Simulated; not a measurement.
A set of 12 reactions (redistribution), with CCSD(T)/CBS values in kJ/mol:

```
                                                                                 reaction      ΔE
                   `[AlH2][BH]CCl` + `[CH3][Zn][CH2]O` → `[CH3][Zn][CH2][AlH2]` + `OBCCl`  -336.7
        `[OH][GeH2][C]#C[SiH3]` + `CO[SiH](C)O` → `C[SiH](O)[O][GeH2][OH]` + `CC#C[SiH3]`  -124.8
                      `O[SiH2][AlH2]` + `N=CC[SiH3]` → `N=C[SiH2]O` + `[AlH2][CH2][SiH3]`   -46.6
                   `CN[SiH2]N` + `[CH3][GeH2][C]#CF` → `CN[SiH](N)F` + `C#[C][GeH2][CH3]`  -309.0
                  `C[SiH2]OC(F)(F)F` + `FBOC(F)(F)F` → `FC(F)(F)O[SiH2]OC(F)(F)F` + `CBF`    28.0
                                     `[Cl][InH][Cl]` + `SBCl` → `[Cl][InH2]` + `SB(Cl)Cl`    46.8
              `C[SiH2][Al]1[CH2][SiH2]1` + `BOC` → `BO[SiH2]C` + `[CH3][Al]1[CH2][SiH2]1`  -174.2
`N[Si](O)(Cl)Cl` + `N[SiH](F)[Si](N)(Cl)Cl` → `N[Si](Cl)(Cl)[Si](N)(Cl)Cl` + `N[SiH](O)F`    -8.4
                  `C[SiH2]N[SiH2]O` + `N[SiH](Cl)Cl` → `C[SiH2]N[SiH2]Cl` + `N[SiH](O)Cl`   -15.0
                  `CB(C)[SiH2]Cl` + `B[SiH2][SiH2]O` → `B[SiH2][SiH2][SiH2]Cl` + `CB(C)O`  -104.6
                     `CN[SiH2]N` + `CN([SiH3])[SiH2]F` → `CN[SiH](N)[SiH3]` + `CN[SiH2]F`    58.4
        `C=CC[O][AlH2]` + `[SiH3][AlH][S][SiH3]` → `[AlH2][S][AlH][SiH3]` + `C=CCO[SiH3]`   -14.0
```

Calculated with an electronic-structure code (gas phase, PBE0-D4/def2-TZVP geometries, no zero-point term in ΔE). CCSD(T)/CBS adds triple-zeta CCSD(T) − MP2 to the extrapolated MP2 energy (def2 sets, frozen cores). This one scheme is used for every species. DFT in def2-TZVPP. B3LYP here is the variant with VWN-RPA as its local correlation; programs differ in this. def2 core potentials past Kr. For Ge, In outer-core shells are correlated without core-valence functions, which leaves a few kJ/mol of doubt a bond. Scalar relativity is left out up to krypton. Each species was taken in one conformer, which may not be the lowest. Close contacts that the SMILES don't draw, and that count in the energies: Cl···B 2.18 Å in `[AlH2][BH]CCl`; Cl···B 2.10 Å in `B[SiH2][SiH2][SiH2]Cl`; H···Al 2.01 Å in `[AlH2][S][AlH][SiH3]`.

(1) Give the mean, mean absolute and largest difference (level minus CCSD(T)/CBS, kJ/mol) for: PBE0-D4, B3LYP-D4, ωB97X-V, PBE, r2SCAN, PBE0, MP2/def2-TZVPP, SCS-MP2/def2-TZVPP, CCSD(T)/def2-TZVPP, MP2/def2-QZVPP, SCS-MP2/def2-QZVPP, HF/CBS(def2), MP2/CBS(def2), CCSD/CBS(def2). (Best estimate.)

The largest T1 diagnostic in the set is 0.014, for `B[SiH2][SiH2]O` (customary mark 0.02).

CCSD(T)/CBS is a level of theory with its own doubt, and the functionals carry their triple-zeta basis error, so these figures describe this set and don't rank the functionals.

Answers

(1) The program gave:
```json
{"level": "PBE0-D4", "mean": "2.1", "mean absolute": "10.4", "largest": "26.5"}
{"level": "B3LYP-D4", "mean": "2.5", "mean absolute": "4.9", "largest": "16.3"}
{"level": "ωB97X-V", "mean": "2.8", "mean absolute": "4.8", "largest": "18.6"}
{"level": "PBE", "mean": "5.8", "mean absolute": "14.6", "largest": "37.2"}
{"level": "r2SCAN", "mean": "0.2", "mean absolute": "5.4", "largest": "16.3"}
{"level": "PBE0", "mean": "3.7", "mean absolute": "10.2", "largest": "27.6"}
{"level": "MP2/def2-TZVPP", "mean": "-2.9", "mean absolute": "5.0", "largest": "-10.9"}
{"level": "SCS-MP2/def2-TZVPP", "mean": "0.9", "mean absolute": "3.7", "largest": "10.4"}
{"level": "CCSD(T)/def2-TZVPP", "mean": "1.2", "mean absolute": "2.4", "largest": "6.7"}
{"level": "MP2/def2-QZVPP", "mean": "-3.7", "mean absolute": "5.5", "largest": "-14.0"}
{"level": "SCS-MP2/def2-QZVPP", "mean": "0.1", "mean absolute": "4.0", "largest": "10.4"}
{"level": "HF/CBS(def2)", "mean": "7.2", "mean absolute": "12.1", "largest": "62.8"}
{"level": "MP2/CBS(def2)", "mean": "-4.1", "mean absolute": "5.7", "largest": "-15.4"}
{"level": "CCSD/CBS(def2)", "mean": "0.9", "mean absolute": "2.2", "largest": "10.7"}
```

Wall times of runs on species here (4 to 15 atoms): PBE0-D4/def2-TZVPP single point (47 runs), 0.8 to 13 s each on 2 to 4 threads, plus one NVIDIA H100 GPU for 8 of the runs; B3LYP-D4/def2-TZVPP single point (47 runs), 1.1 to 13 s each on 2 to 4 threads, plus one NVIDIA H100 GPU for 8 of the runs; CCSD(T)/def2-QZVPP single point (5 runs), 9 s to 5.5 min each on 2 to 4 threads, plus one NVIDIA H100 GPU for 3 of the runs; MP2/def2-QZVPP single point (40 runs), 4.7 to 49 s each on 2 to 4 threads, plus one NVIDIA H100 GPU for 8 of the runs; CCSD(T)/def2-TZVPP single point (45 runs), 2 s to 15 min each on 2 to 4 threads, plus one NVIDIA H100 GPU for 12 of the runs; PBE0-D4/def2-TZVP vibrational analysis (33 runs), 5.5 s to 4.8 min each on 2 to 4 threads, plus one NVIDIA H100 GPU for 2 of the runs. They ran on various AMD EPYC, Arm Neoverse and Intel Xeon processors (where recorded). Some hosts and some GPUs were shared, and the program was a development build.
